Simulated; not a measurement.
All-electron atom: Cm LXV in [Ar] 3d10 4s2 4p2.

Calculated with a radial shooting solver on a logarithmic mesh with Libxc functionals: Dirac Kohn-Sham, exchange-only PBE, spin-unpolarised, spherical densities, finite nucleus; open shells fill j = l - 1/2 first; Fermi nuclear charge, rms radius 5.8153 fm.

Energy parts (eV):
part                   energy
total              -755862.95
kinetic             969769.88
electron-nucleus  -1835794.86
Hartree             119863.97
exchange             -9701.94

Orbitals (lengths in bohr, moments of r in powers of bohr):
orbital  occ.  eigenvalue (eV)       <r^4>
1s1/2       2        -132394.8   1.560e-07
2s1/2       2        -28348.34  0.00002050
2p1/2       2        -27561.28  0.00001152
2p3/2       4        -22803.38  0.00002334
3s1/2       2        -10017.25   0.0006781
3p1/2       2        -9665.174   0.0005641
3p3/2       4        -8510.586   0.0009151
3d3/2       4        -7972.347   0.0005572
3d5/2       6        -7739.674   0.0006376
4s1/2       2        -4921.661    0.009284
4p1/2       2        -4765.113    0.008818
4p3/2       0        -4360.990     0.01253

The highest occupied level is 4p1/2 at -4765.1 eV. Summed over all electrons, <r^2> = 0.7131 bohr^2, which gives a Langevin (diamagnetic) susceptibility term of -0.565 x 10^-6 cm^3/mol. The density falls to 0.001 e/bohr^3 at r = 0.69 bohr. The electron density at the nucleus is 8.687e+06 e/bohr^3. For comparison, the ionisation energy in NIST's Atomic Spectra Database is 4791 eV (theoretical). In exact Kohn-Sham theory the highest level is minus the ionisation energy, but local and semilocal functionals leave it too shallow, through self-interaction and a potential that decays too fast; potentials with the right tail come closer.

Beside tabulated values, note that spin-unpolarised runs miss the spin-polarisation part of the exchange energy of open shells.

Cost: the run behind this took 0.07 s of wall time on one thread (processor not recorded).
